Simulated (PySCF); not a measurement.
The aim was a calculation of C4H12Ge, singlet, geometry from GFN2-xTB with PySCF with HF/6-31G.

Input for PySCF:
```python
from pyscf import gto, scf

mol = gto.M(
    atom='''
Ge    1.19204730    0.56714476   -0.05754356
C    -0.14291499   -0.40813352    1.02478555
C    -1.47181421   -0.75171789    0.35417463
C    -1.27787032   -1.78595875   -0.74868490
C    -2.14060935    0.49817568   -0.20427519
H     2.47695911    0.63797260    0.70755841
H     1.51822983   -0.07475567   -1.36893037
H     0.79742154    1.98087734   -0.34754028
H    -0.33651492    0.20244411    1.91116398
H     0.32633876   -1.32831449    1.38212088
H    -2.13107858   -1.18576940    1.11818937
H    -0.64106043   -1.38068517   -1.53369694
H    -2.23428227   -2.05938865   -1.18936037
H    -0.81099573   -2.68634650   -0.35444740
H    -1.53940228    0.90778741   -1.01628749
H    -2.24171535    1.25754145    0.56886375
H    -3.13015973    0.26581165   -0.59224003
''',
    basis='6-31g',
    verbose=4,
    unit='Bohr',
)

mf = scf.RHF(mol)
mf.kernel()
mf.analyze()
```

It wrote (shortened):

```
PySCF version 2.14.0

[INPUT] verbose = 4
[INPUT] num. atoms = 17
[INPUT] num. electrons = 68
[INPUT] charge = 0
[INPUT] spin (= nelec alpha-beta = 2S) = 0
[INPUT] symmetry False subgroup None
[INPUT] Mole.unit = Bohr
[INPUT] Symbol           X                Y                Z      unit          X                Y                Z       unit  Magmom
[...]
nuclear repulsion = 692.543578103625
number of shells = 55
number of NR pGTOs = 226
number of NR cGTOs = 87
basis = 6-31g
ecp = {}

******** <class 'pyscf.scf.hf.RHF'> ********
method = RHF
initial guess = minao
damping factor = 0
level_shift factor = 0
DIIS = <class 'pyscf.scf.diis.CDIIS'>
diis_start_cycle = 1
diis_space = 8
diis_damp = 0
SCF conv_tol = 1e-09
SCF conv_tol_grad = None
SCF max_cycles = 50
direct_scf = True
direct_scf_tol = 1e-13
Set gradient conv threshold to 3.16228e-05
Initial guess from minao.
init E= -2254.97237012686
[...]
cycle= 1 E= -2219.75741863218  delta_E= 35.2  |g|= 1.52  |ddm|= 98.9
[...]
cycle= 2 E= -2220.08239207324  delta_E= -0.325  |g|= 0.684  |ddm|= 50.4
[...]
cycle= 3 E= -2220.16619546356  delta_E= -0.0838  |g|= 0.078  |ddm|= 17.7
[...]
cycle= 4 E= -2220.16776788401  delta_E= -0.00157  |g|= 0.0186  |ddm|= 0.981
[...]
cycle= 5 E= -2220.16783375437  delta_E= -6.59e-05  |g|= 0.0064  |ddm|= 0.287
[...]
cycle= 6 E= -2220.16784675395  delta_E= -1.3e-05  |g|= 0.00132  |ddm|= 0.133
[...]
cycle= 7 E= -2220.16784856217  delta_E= -1.81e-06  |g|= 0.000389  |ddm|= 0.0757
[...]
cycle= 8 E= -2220.16784874662  delta_E= -1.84e-07  |g|= 9.68e-05  |ddm|= 0.0235
[...]
cycle= 9 E= -2220.16784875982  delta_E= -1.32e-08  |g|= 2.49e-05  |ddm|= 0.00796
[...]
cycle= 10 E= -2220.16784876069  delta_E= -8.69e-10  |g|= 8.07e-06  |ddm|= 0.00148
[...]
Extra cycle  E= -2220.16784876072  delta_E= -2.64e-11  |g|= 3.88e-06  |ddm|= 0.000283
converged SCF energy = -2220.16784876072
**** SCF Summaries ****
Total Energy =                       -2220.167848760717334
Nuclear Repulsion Energy =             692.543578103624895
One-electron Energy =                -4446.573208284505199
Two-electron Energy =                 1533.861781420162970
Two-electron Coulomb Energy =         1642.476221799027371
DFT Exchange-Correlation Energy =     -108.614440378864401
HOMO-LUMO gap [eV] =                    11.407361384724997
**** MO energy ****
[...]
 ** Mulliken pop on meta-lowdin orthogonal AOs  **
 ** Mulliken pop  **
 ** Mulliken atomic charges  **
charge of    0Ge =      1.01561
charge of    1C =     -1.06923
charge of    2C =     -0.48982
charge of    3C =     -0.76185
charge of    4C =     -0.75032
charge of    5H =     -0.18094
charge of    6H =     -0.17784
charge of    7H =     -0.18085
charge of    8H =      0.31679
charge of    9H =      0.30739
charge of   10H =      0.35670
charge of   11H =      0.26571
charge of   12H =      0.29078
charge of   13H =      0.25818
charge of   14H =      0.25092
charge of   15H =      0.25348
charge of   16H =      0.29529
Dipole moment(X, Y, Z, Debye): -2.66410, -1.49037,  1.32419
```

### Question
Find the mistake and give the fix.

### Answer
unit='Bohr' was typed over coordinates in ångström. The run ends without an error, but with the wrong result: -2220.16785 Eh against -2233.39562 Eh for the correct input (13.23 Eh). Signs: nuclear repulsion 692.54 Eh in place of 366.48 Eh. Mend: drop the unit.
```diff
     basis='6-31g',
-    unit='Bohr',
 )
```
